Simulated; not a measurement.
HBClS, SMILES `S[B-]Cl` (charge -1, multiplicity 3).

Z-matrix (Å, degrees):
```
B
S 1 1.8082
H 2 1.3898 1 106.54
Cl 1 1.8546 2 125.33 3 -88.73
```
Charge -1, spin multiplicity 3.

Q: Give the CASSCF energy, the corrected energy and the weight of the reference for frozen-core fic-MRCISD+Q@CASSCF(2e,2o)/aug-cc-pVTZ // B3LYP-D3(BJ)/def2-TZVPD run with an electronic-structure code.

A: 
```yaml
CASSCF energy: -882.3368 Ha
corrected_energy: -882.8403 Ha
weight_of_the_reference: 0.861
```
